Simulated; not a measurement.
Reaction (redistribution): `C[Se][GeH2][Cl]` + `F[Si](F)(Cl)S[SiH2]Cl` → `F[Si](F)(Cl)[S][GeH2][Cl]` + `C[Se][SiH2]Cl`

Isolated molecules relaxed with PBE0-D4/def2-TZVP; ΔE leaves out vibrations. CCSD(T)/CBS adds triple-zeta CCSD(T) − MP2 to the extrapolated MP2 energy (def2 sets, frozen cores). Functionals use def2-TZVPP. B3LYP here is the variant with VWN-RPA as its local correlation; programs differ in this. For Ge, Se outer-core shells are correlated without core-valence functions, which leaves a few kJ/mol of doubt a bond. Scalar relativity is left out up to krypton. One conformer a species, not always the lowest.

`C[Se][GeH2][Cl]`:

Cartesian coordinates in Å:
```
C -1.357 -0.614 -0.647
Se -0.667 1.216 -0.609
Ge 1.336 0.708 0.457
Cl 0.942 -0.093 2.430
H -1.457 -0.993 0.368
H -0.705 -1.254 -1.238
H -2.338 -0.559 -1.116
H 2.148 1.995 0.629
H 2.097 -0.407 -0.273
```

`F[Si](F)(Cl)S[SiH2]Cl`:

Cartesian coordinates in Å:
```
F 2.456 0.795 1.574
Si 1.160 0.856 0.680
F 1.599 0.663 -0.824
Cl 0.359 2.695 0.867
S -0.114 -0.694 1.297
Si -1.112 -1.114 -0.550
Cl -2.113 0.517 -1.266
H -0.153 -1.549 -1.583
H -2.082 -2.169 -0.195
```

`F[Si](F)(Cl)[S][GeH2][Cl]`:

```xyz
9

F     1.171    1.390    0.613
Si    0.684    1.179   -0.875
F     0.508    2.601   -1.530
Cl    2.143    0.211   -1.873
S    -1.177    0.217   -0.925
Ge   -0.989   -1.069    0.886
Cl    0.669   -2.411    0.662
H    -0.731   -0.228    2.134
H    -2.279   -1.890    0.907
```

`C[Se][SiH2]Cl`:

```xyz
9

C    -1.003    0.887   -0.883
Se    0.209    1.334    0.589
Si    0.917   -0.764    0.984
Cl    1.959   -1.555   -0.608
H    -1.455    1.825   -1.200
H    -1.776    0.203   -0.540
H    -0.440    0.454   -1.707
H     1.815   -0.704    2.158
H    -0.227   -1.679    1.207
```

Q: Is it downhill or uphill in electronic energy at CCSD(T)/CBS, and by how much? (An estimate is asked.)

A: the program gave: Uphill: ΔE = +7.7 kJ/mol.

Q: What do these levels give: ωB97X-V, r2SCAN, B3LYP, HF/def2-TZVPP, CCSD/def2-TZVPP, CCSD(T)/def2-TZVPP? (Best estimate.)

A: The calculation gave: ωB97X-V 8.1, r2SCAN 8.8, B3LYP 9.1, HF/def2-TZVPP 8.6, CCSD/def2-TZVPP 8.0, CCSD(T)/def2-TZVPP 7.7 kJ/mol.

Largest T1 diagnostic among the species: 0.011.

Wall times of runs on species here (9 atoms): PBE0-D4/def2-TZVPP single point (4 runs), 2 to 8 s each on 2 to 4 threads, plus one NVIDIA H100 GPU for 2 of the runs; wB97X-V/def2-TZVPP single point (4 runs), 3.2 to 12 s each on 2 to 4 threads, plus one NVIDIA H100 GPU for 2 of the runs; CCSD(T)/def2-TZVPP single point (4 runs), 9 s to 1.9 min each on 2 to 4 threads, plus one NVIDIA H100 GPU for 2 of the runs; PBE0-D4/def2-TZVP vibrational analysis (2 runs), 97 s to 2.1 min each on 4 threads. They ran on AMD EPYC 7R13 or Intel Xeon Platinum 8581C (where recorded). Some hosts and some GPUs were shared, so the times are rough. The program was a development build.
